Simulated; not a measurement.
Reaction (ligand exchange at the Si–N bond): `[SiH3]C1=CN1[SiH3]` + `[OH][AlH][SiH3]` → `[SiH3][O][AlH][SiH3]` + `[SiH3]C1=CN1`

Program: an electronic-structure code. Geometries: PBE0-D4/def2-TZVP. ΔE: electronic, gas phase. CCSD(T)/CBS adds triple-zeta CCSD(T) − MP2 to the extrapolated MP2 energy (def2 sets, frozen cores). Functionals use def2-TZVPP. B3LYP here is the variant with VWN-RPA as its local correlation; programs differ in this. Each species was taken in one conformer, which may not be the lowest.

```
          level  ΔE (kJ/mol)
         PBE-D4        -70.0
        PBE0-D4        -78.3
       B3LYP-D4        -79.9
         B2PLYP        -82.7
           PBE0        -80.7
CCSD/def2-TZVPP        -88.5
 MP2/def2-QZVPP        -78.6
  MP2/CBS(def2)        -77.6
```

(1) What does CCSD(T)/CBS give? (Estimate.)

Largest T1 diagnostic among the species: 0.014.

## Answers

(1) Computed: -82.0 kJ/mol. The listed levels differ from it by 12.0, 3.7, 2.1, -0.7, 1.3, -6.5, 3.4, 4.4 kJ/mol.

In def2-TZVPP, CCSD(T) changes the Hartree–Fock value by +20.8 kJ/mol (the triples alone add +5.0 kJ/mol) and MP2 changes it by +25.2 kJ/mol. From PBE to PBE0 (25 % exact exchange), in def2-TZVPP and without D4, ΔE moves by −7.9 kJ/mol.

CCSD(T)/CBS has its own doubt, a few kJ/mol and more with outer-core shells, so smaller differences from it don't rank the levels.

Wall-clock times of runs on species here (8 to 12 atoms): PBE-D4/def2-TZVPP single point (4 runs), 1.9 to 3 s each on 2 to 4 threads; PBE0-D4/def2-TZVP vibrational analysis (2 runs), 72 s to 2.1 min each on 2 threads. They ran on Arm Neoverse V1 or Arm Neoverse V2. The hosts were shared with other jobs. The program was a development build.
